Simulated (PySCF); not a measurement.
The calculation used core-valence-separated Tamm–Dancoff BHandHLYP/aug-pcX-1 (pcseg-1 on H, def2-SVPD on Si) in PySCF, non-relativistic, gas phase, PBE0-D3(BJ)/def2-SVP geometry. No empirical shift is added; at this level the pattern usually sits a few eV under experiment.

Main lines of an unknown, eV (oscillator strength): C K: 285.3 (0.011), 285.4 (0.012), 286.0 (0.057), 286.1 (0.024), 286.1 (0.024); O K: 531.9 (0.017), 533.0 (0.007), 533.3 (0.012), 533.8 (0.017), 533.9 (0.009). Listed: the first five lines at most of each edge with a tenth or more of its strongest line's intensity; roots within 0.03 eV on the same or equivalent atoms are summed. Only the lowest roots were sought, and the top ones are left out.

Task: Which candidate gives them?
A. `CC(C)O[SiH2]O`
B. `[SiH3][C@@H](CC)[SiH2]O[SiH3]`
C. `CO[SiH](C)OC`

Result: A. 

- `CC(C)O[SiH2]O`: C K: 285.3 (0.011), 285.4 (0.012), 286.0 (0.057), 286.1 (0.024), 286.1 (0.024); O K: 531.9 (0.017), 533.0 (0.007), 533.3 (0.012), 533.8 (0.017), 533.9 (0.009). First C line listed at 285.3 eV, hole on the methyl carbon; first O line listed at 531.9 eV, hole on the silanol oxygen.
- `CO[SiH](C)OC`: C K: 285.9 (0.062), 286.8 (0.047), 287.1 (0.013), 287.2 (0.024), 287.5 (0.012); O K: 533.2 (0.012), 533.6 (0.008), 533.7 (0.011), 533.8 (0.010), 534.0 (0.011). First C line listed at 285.9 eV, hole on the Si-methyl carbon; first O line listed at 533.2 eV, hole on the silyl ether oxygen.
- `CC[C@H]([SiH3])[SiH2]O[SiH3]`: C K: 285.1 (0.016), 285.3 (0.008), 285.7 (0.011), 285.8 (0.029), 286.1 (0.028); O K: 533.6 (0.017), 533.8 (0.016), 533.9 (0.018), 534.1 (0.005). First C line listed at 285.1 eV, hole on the sp3 carbon bound to silicon; first O line listed at 533.6 eV, hole on the siloxane oxygen.

One conformer each; other structures than these candidates weren't tested.

Shape of the structure used: `[CH3:1][CH:2]([CH3:3])[O:4][SiH2:5][OH:6]`: C1–C2–O4–Si5 -152°, C2–O4–Si5–O6 142°, H–O6–Si5–O4 -52°.

Time and hardware: 3 timed runs behind this (inputs of 16 to 21 atoms) took 20 to 36 s of wall time each, on one thread of Arm Neoverse V1 (where recorded). Some hosts were shared, so the times are rough.
